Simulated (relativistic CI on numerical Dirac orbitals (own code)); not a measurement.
**Energy levels of Cm12+**

These numbers are calculated, not measured: Dirac-Coulomb-Breit CI, KLI orbitals optimised for each configuration, model QED (radiative potential, 1s self-energy scaled to tabulated hydrogen-like ionisation energies), unscaled Slater integrals (own radial code, finite nucleus).

CI space (outside the closed core [Xe] 4f14 5d10): 5f2 6s2 6p2, 5f4 6s2, 5f3 6s2 6p, 5f 6s2 6p3, 5f2 6s 6p3, 5f2 6s2 6p 6d, 5f 6s 6p4, 6s2 6p3 6d, 5f 6s2 6p2 6d, 6s2 6p3 7s, 6s2 6p4, 6s 6p5, 5f2 6p4, 5f 6p5, 5f 6p4 6d, 5f2 6s2 6d2, 5f 6s2 6d3. Double excitations out of closed p, d and f shells are left out; levels of such configurations are missing from the list, as are those of other unlisted configurations, and high levels can miss mixing partners.

```csv
No.,Configuration,Term,J,E (cm⁻¹),%,Lifetime (s),jj configuration (%)
1,5f2(3H) 6p2(1S),3H,4,0.0,37,,5f5/2^2 6p1/2^2 (96)
2,5f2(3F) 6p2(1S),3F,2,7732.3,40,2.45e+03,5f5/2^2 6p1/2^2 (88)
3,5f2(3H) 6p2(1S),3H,5,16744.0,29,8.31e-03,5f5/2 5f7/2 6p1/2^2 (97)
4,5f2(3F) 6p2(1S),3F,3,21950.5,29,1.45e-02,5f5/2 5f7/2 6p1/2^2 (96)
5,5f2(3F) 6p2(1S),3F,4,22057.1,24,2.31e-02,5f5/2 5f7/2 6p1/2^2 (94)
6,5f2(3H) 6p2(1S),3H,6,30120.0,33,1.97e-02,5f5/2 5f7/2 6p1/2^2 (49)
7,5f2(3P) 6p2(1S),3P,0,34029.1,55,1.47e+00,5f5/2^2 6p1/2^2 (83)
8,5f2(1D) 6p2(3P),3F,2,35267.9,20,9.16e-03,5f5/2 5f7/2 6p1/2^2 (81)
9,5f2(3F) 6p2(1S),3F,4,40579.4,26,5.95e-03,5f7/2^2 6p1/2^2 (94)
10,5f2(3P) 6p2(1S),3P,1,41613.5,34,3.91e-02,5f5/2 5f7/2 6p1/2^2 (93)
11,5f2(1I) 6p2(3P),3K,6,47514.4,25,6.97e-03,5f7/2^2 6p1/2^2 (48)
12,5f2(3P) 6p2(1S),3P,2,54999.7,23,5.82e-03,5f7/2^2 6p1/2^2 (84)
13,5f 6p3(2D°),3G,3,58456.1,32,1.83e-02,5f5/2 6p3/2 (94)
14,5f 6p3(2P°),3F,2,65371.9,30,1.49e-02,5f5/2 6p3/2 (90)
15,5f 6p3(2P°),3G,4,67835.8,28,3.52e-02,5f5/2 6p3/2 (73)
16,5f 6p3(2P°),3D,1,70267.7,48,7.22e-03,5f5/2 6p3/2 (92)
17,5f 6p3(2P°),3D,3,80071.4,33,8.72e-03,5f7/2 6p3/2 (93)
18,5f 6p3(2P°),3G,5,81346.2,44,4.89e-03,5f7/2 6p3/2 (93)
19,5f2(1S) 6p2(3P),3P,0,83492.7,58,2.31e-03,5f7/2^2 6p1/2^2 (73)
20,5f 6p3(4S°),3F,4,87083.8,40,4.96e-03,5f7/2 6p3/2 (72)
21,5f3(4I°) 6p,5K,5,93920.4,53,7.43e-03,5f5/2^3 6p1/2 (88)
22,5f 6p3(4S°),3F,2,95073.0,26,3.51e-03,5f7/2 6p3/2 (85)
23,5f3(4I°) 6p,3H,4,107950.8,42,1.51e-03,5f5/2^3 6p1/2 (65)
24,5f3(4I°) 6p,5K,6,109092.6,55,5.98e-03,5f5/2^2 5f7/2 6p1/2 (93)
25,5f3(4I°) 6p,5I,5,113062.4,25,3.51e-03,5f5/2^2 5f7/2 6p1/2 (86)
26,5f3(4F°) 6p,5G,2,115400.2,50,1.82e-03,5f5/2^3 6p1/2 (63)
27,5f3(4I°) 6p,5K,7,120003.0,34,1.04e-02,5f5/2^2 5f7/2 6p1/2 (55)
28,5f3(4F°) 6p,5G,3,121027.1,37,9.43e-04,5f5/2^2 5f7/2 6p1/2 (46)
29,5f3(4F°) 6p,3D,1,121811.6,45,1.07e-03,5f5/2^3 6p1/2 (58)
30,5f3(2G°) 6p,3H,4,122829.7,31,7.39e-04,5f5/2^2 5f7/2 6p1/2 (75)
```

Energies count from the lowest computed level; lifetimes are radiative, by E1, M1, E2, M2, E3 decay to levels of this space only. Percentages are summed over parent terms; the parents shown are those of the largest component, closed shells are left out there. Filled j subshells are mostly left out of the jj labels.

The mean weight of the leading LS term, summed over parents, in these 30 levels is 36 %, and that of the leading jj configuration (from the same eigenvectors) 80 %, so jj coupling describes them better and the LS labels are nominal.

At this charge transitions that keep the count of f electrons are usually good to a few per cent. Terms inside the open d or f shell come out 10 to 20 % too wide with unscaled integrals. Levels and lines within the n = 5 or 6 shells can be off by up to 10 % or somewhat more, and those that change n by about 2 %, since core polarisation is missing. Levels that differ in their count of f electrons can be misplaced by several ten thousand cm⁻¹, since the correlation energy of f electrons is missing or only estimated; rates across such gaps can be off by orders of magnitude.

LS names give the leading component of a level, which can be under half, so a name can repeat, a term be missing and a line seem to break the LS rules.

Time and hardware: the run behind this needed 2.9 s on one thread of Arm Neoverse V1. The host was shared with other jobs, which can slow a run.
